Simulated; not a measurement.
Values are calculated unless marked as measured or tabulated.
Lr6+, configuration [Rn] 5f11. Level of theory: Dirac Kohn-Sham, PBEsol, spin-unpolarised, spherical densities, point nucleus; open shells are shared between the two j in proportion to 2j + 1 (a radial shooting solver on a logarithmic mesh with Libxc functionals).

Normalised radial functions P(r) = r R(r) (large component), r in bohr:

```
   r/bohr * 5d3/2, o 5d5/2, + 6s1/2 (the largest magnitude, 1.41, reaches the edge; | marks zero, & curves that meet)
 0.001802                             &  +
 0.002081                             &  +
 0.002403                             &  +
 0.002775                             &  +
 0.003205                             &  +
 0.003701                             &  +
 0.004274                             &  +
 0.004976                             &  +
 0.005747                             &  +
 0.006637                             &  +
 0.007665                             & +
 0.008852                             & +
  0.01022                             o&
  0.01181                             &*
  0.01363                            +|&
  0.01575                           + |&
  0.01819                          +  |o*
    0.021                          +  | &
  0.02445                         +   |  &
  0.02824                        +    |  o*
  0.03261                         +   |   o*
  0.03766                         +   |     o*
  0.04349                          +  |      o*
  0.05023                            +|        &
  0.05801                             | +       o*
    0.067                             |   +      &
  0.07737                             |     +    &
  0.08936                             |     +   &
    0.104                             |     +*o
   0.1201                             |  &o
   0.1387                           *&|
   0.1602                     * o+    |
   0.1851                * o  +       |
   0.2137             *o     +        |
   0.2468              &       +      |
    0.285                 o*         +|
   0.3292                       o *   |    +
   0.3802                             |  o  *   +
   0.4391                             |            & *
   0.5111                             |         +          o *
   0.5903                             |  +                      o*
   0.6817                       +     |                          &
   0.7873               +             |                      *o
   0.9093         +                   |                 *o
     1.05       +                     |           * o
    1.213        +                    |       *o
    1.401            +                |   *o
    1.617                 +           | &
    1.868                      +      |&
    2.175                         +   &
    2.511                           + &
      2.9                            +&
     3.35                             &
    3.869                             &
    4.468                             &
```

5d3/2: eigenvalue -253.13 eV, 2 radial nodes at r = 0.131, 0.350 bohr, <r> = 0.681 bohr, 90 % of the charge inside 0.986 bohr. 5d5/2: eigenvalue -235.47 eV, 2 radial nodes at r = 0.137, 0.362 bohr, <r> = 0.708 bohr, 90 % of the charge inside 1.02 bohr. 6s1/2: eigenvalue -149.16 eV, 5 radial nodes at r = 0.0123, 0.0523, 0.135, 0.295, 0.623 bohr, <r> = 1.13 bohr, 90 % of the charge inside 1.59 bohr.

Run time: the run behind this took 0.16 s (wall time) on one thread (processor not recorded).
